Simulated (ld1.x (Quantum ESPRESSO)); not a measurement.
# Np: one change to a TM semilocal potential, before and after

neptunium, norm-conserving Troullier–Martins (semilocal form), made with ld1.x (Quantum ESPRESSO) 7.5 (LDA (PZ), scalar-relativistic). Core [Rn], reference 5f4 6d1 7s2 7p0. Waves: 7s (bound): rc 3.35 bohr; 7p (bound, empty): rc 3.30 bohr; 6d (bound): rc 2.95 bohr; 5f (bound): rc 1.70 bohr. Local part: the f channel. Core correction: none.

Change: core [Xe] 4f14 5d10, valence charge 15; reference 5f4 6s2 6p6 6d1 7s2 7p0; waves now 6s (bound): rc 1.40 bohr; 6p (bound): rc 2.45 bohr; 6d (bound): rc 3.65 bohr; 5f (bound): rc 1.05 bohr.

Cutoffs: the cutoffs (Ry, on a coarse ladder) from which the occupation-weighted sum of valence levels, in a spherical-Bessel basis at the reference potential, stays within 10 and 1 mRy of its value at 400 Ry; they do not see the model core or the augmentation charge, which bear on the density cutoff. Errors are all-electron minus pseudo energies relative to the spin-unpolarised reference configuration.

Q: What does the change do?

A: The potential gets harder (90 Ry and 110 Ry → 160 Ry and 200 Ry); the number of tests that count goes from 9 to 8; neither file shows a bound ghost at the reference potential, the only one tested. The added semicore shells are compact, so their waves need more plane waves. A semilocal file is local in each channel, so a ghost entry of none says nothing of the separable form that plane-wave codes build from it. Several settings change at once here, so the effects cannot be laid on one of them.

```tsv
quantity	base	changed
cutoff, loose	90 Ry	160 Ry
cutoff, tight	110 Ry	200 Ry
bound ghosts	none	none
largest miss of a reference level, eV	0.00	0.07
tests counted (converged, no solver errors)	9 of 9	8 of 9
```

Changed file: Tests not counted: 5f4 6s2 6p6 6d0 7s2 7p1 (solver errors, printed error -34.8 eV). The 7s level has no wave, so the channel is fitted at the deeper level alone: the likely source of the large errors.

Timing: of two timed runs behind this, the shorter needed 2.7 s of wall time and the longer 4.5 s, on one thread (processor not recorded).
